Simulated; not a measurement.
Reaction (formal exchange of groups at a B–N bond): `NB(S)Br` + `CCCOC` → `CCB(S)Br` + `COCN`

Isolated molecules relaxed with PBE0-D4/def2-TZVP; ΔE leaves out vibrations. CBS: MP2 limit from def2 TZ/QZ plus the TZ coupled-cluster correction, frozen cores. This one scheme is used for every species. Functionals use def2-TZVPP. B3LYP here is the variant with VWN-RPA as its local correlation; programs differ in this. For Br outer-core shells are correlated without core-valence functions, which leaves a few kJ/mol of doubt a bond. Scalar relativity is left out up to krypton. Each species was taken in one conformer, which may not be the lowest.

Task: Is it downhill or uphill in electronic energy at CCSD(T)/CBS, and by how much? (An estimate is asked.)

Result: Computed: Uphill: ΔE = +120.4 kJ/mol.

Task: What do these levels give: r2SCAN-D4, PBE0-D4, B3LYP-D4, PBE, r2SCAN, HF/def2-TZVPP, MP2/def2-TZVPP, HF/def2-QZVPP, MP2/def2-QZVPP, SCS-MP2/def2-QZVPP, MP2/CBS(def2), CCSD/CBS(def2)? (An estimate is asked.)

Result: Computed: r2SCAN-D4 120.4, PBE0-D4 118.5, B3LYP-D4 120.8, PBE 115.7, r2SCAN 120.9, HF/def2-TZVPP 132.5, MP2/def2-TZVPP 121.7, HF/def2-QZVPP 132.9, MP2/def2-QZVPP 122.4, SCS-MP2/def2-QZVPP 123.8, MP2/CBS(def2) 122.6, CCSD/CBS(def2) 123.1 kJ/mol.

Largest T1 diagnostic among the species: 0.011.

From PBE to PBE0 (25 % exact exchange), in def2-TZVPP and without D4, ΔE moves by +4.7 kJ/mol. In def2-TZVPP, CCSD(T) changes the Hartree–Fock value by −13.0 kJ/mol (the triples alone add −2.7 kJ/mol) and MP2 changes it by −10.8 kJ/mol. The D4 term adds −3.5 kJ/mol with B3LYP and −2.0 kJ/mol with PBE0; it sums over pairs of atoms, weighted by their polarisabilities, and B3LYP, whose exchange is more repulsive, gets the larger term.

Wall-clock times of runs on species here (7 to 15 atoms): PBE0-D4/def2-TZVPP single point (4 runs), 2.6 to 4.5 s each on 2 to 4 threads; B3LYP-D4/def2-TZVPP single point (4 runs), 3.9 to 7 s each on 2 to 4 threads; MP2/def2-QZVPP single point (2 runs), 35 to 36 s each on 4 threads; PBE0-D4/def2-TZVP vibrational analysis (2 runs), 3.6 to 3.9 min each on 4 threads. They ran on AMD EPYC 7R13 or Arm Neoverse V1. The hosts were shared with other jobs. The program was a development build.
